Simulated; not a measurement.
A set of 12 reactions (redistribution), with CCSD(T)/CBS values in kJ/mol:

```tsv
reaction	ΔE
`[PH2][SnH2][SH]` + `FC[SiH2][AlH][Cl]` → `P[SiH2][AlH][Cl]` + `F[CH2][SnH2][SH]`	50.3
`[PH2][GeH2][SH]` + `C[SiH2][GeH3]` → `C[SiH2][GeH2][PH2]` + `[SH][GeH3]`	2.2
`CNBCN` + `N[SiH2]F` → `BNC` + `NC[SiH](N)F`	-9.6
`C=CBCl` + `C=C[SiH2][AlH2]` → `C=CBC=C` + `[AlH2][SiH2]Cl`	-18.5
`N=[C](N)[GeH3]` + `C[SiH2]N[SiH3]` → `C[SiH2][NH][GeH3]` + `N=C(N)[SiH3]`	38.8
`[OH][Ga]([F])[Cl]` + `[OH][InH][OH]` → `[F][GaH][Cl]` + `[OH][In]([OH])[OH]`	27.8
`O[SiH](F)S[SiH2]Cl` + `[CH3][In]([F])[F]` → `F[SiH](F)S[SiH2]Cl` + `[CH3][In]([OH])[F]`	0.0
`CBS` + `[SiH3][SiH2][GeH3]` → `CB[SiH3]` + `S[SiH2][GeH3]`	71.9
`COB(N)O[SiH3]` + `[F][Zr]([F])([F])[F]` → `COB(F)O[SiH3]` + `[NH2][Zr]([F])([F])[F]`	62.7
`C[O][GeH]([F])[Cl]` + `F[SiH2]N([SiH3])[SiH3]` → `[F][GeH]([Cl])[N]([SiH3])[SiH3]` + `CO[SiH2]F`	-30.9
`B[SiH](F)I` + `CCO[SiH2]N` → `CC[SiH](F)I` + `BO[SiH2]N`	-240.0
`[NH2][SnH2][SiH2]O` + `[SiH3]C[SiH]1CO1` → `[NH2][SnH2][CH2][SiH3]` + `O[SiH2][SiH]1CO1`	50.1
```

Program: an electronic-structure code. Geometries: PBE0-D4/def2-TZVP. ΔE: electronic, gas phase. CCSD(T)/CBS is the MP2 limit (def2-TZVPP, def2-QZVPP) plus CCSD(T) − MP2 in def2-TZVPP, frozen cores. Functionals use def2-TZVPP. B3LYP here is the variant with VWN-RPA as its local correlation; programs differ in this. Elements past krypton have def2 core potentials. For Ga, Ge, I, In, Sn, Zr outer-core shells are correlated without core-valence functions, which leaves a few kJ/mol of doubt a bond. Scalar relativity is left out up to krypton. Each species was taken in one conformer, which may not be the lowest. Close contacts that the SMILES don't draw, and that count in the energies: Al···F 2.02 Å in `FC[SiH2][AlH][Cl]`; I···B 2.62 Å in `B[SiH](F)I`.

(1) Give the mean, mean absolute and largest difference (level minus CCSD(T)/CBS, kJ/mol) for: r2SCAN-D4, B3LYP-D4, ωB97X-V, ωB97M-V, B2PLYP, PBE0, B3LYP, HF/def2-TZVPP, MP2/def2-TZVPP, CCSD/def2-TZVPP, CCSD(T)/def2-TZVPP, HF/def2-QZVPP, HF/CBS(def2), MP2/CBS(def2). (Estimate.)

The largest T1 diagnostic in the set is 0.018, for `[F][Zr]([F])([F])[F]` (customary mark 0.02).

CCSD(T)/CBS is a level of theory with its own doubt, and the functionals carry their triple-zeta basis error, so these figures describe this set and don't rank the functionals.

## Answers

(1) Computed: 
```
             level  mean  mean absolute  largest
         r2SCAN-D4   3.9            4.2     12.5
          B3LYP-D4   1.5            2.6      6.8
           ωB97X-V   1.7            2.4      7.4
           ωB97M-V   2.0            2.9      6.7
            B2PLYP   1.1            1.8      3.8
              PBE0   3.6            5.0     17.3
             B3LYP   1.6            3.0      6.3
     HF/def2-TZVPP  -3.7            7.5    -30.1
    MP2/def2-TZVPP   0.4            2.2      7.7
   CCSD/def2-TZVPP  -0.1            2.4      9.1
CCSD(T)/def2-TZVPP   0.7            2.4      7.9
     HF/def2-QZVPP  -3.7            7.5    -31.2
      HF/CBS(def2)  -3.7            7.5    -31.4
     MP2/CBS(def2)  -0.3            2.0     -8.8
```

Wall times of runs on species here (4 to 14 atoms): PBE0-D4/def2-TZVPP single point (48 runs), 0.85 to 29 s each on 2 to 4 threads, plus one NVIDIA H100 GPU for 3 of the runs; r2SCAN-D4/def2-TZVPP single point (48 runs), 1.5 to 21 s each on 2 to 4 threads, plus one NVIDIA H100 GPU for 3 of the runs; B97M-V/def2-TZVPP single point (35 runs), 2.5 to 22 s each on 2 to 4 threads, plus one NVIDIA H100 GPU for one of the runs; wB97M-V/def2-TZVPP single point (48 runs), 3 to 51 s each on 2 to 4 threads, plus one NVIDIA H100 GPU for 3 of the runs; PBE0-D4/def2-TZVP relaxation (47 runs), 4.7 s to 3.1 min each on 2 to 4 threads, plus one NVIDIA H100 GPU for 4 of the runs; PBE0-D4/def2-TZVP vibrational analysis (35 runs), 28 s to 5.3 min each on 2 to 4 threads, plus one NVIDIA H100 GPU for one of the runs. They ran on various AMD EPYC, Arm Neoverse and Intel Xeon processors (where recorded). Some hosts and some GPUs were shared, and the program was a development build.
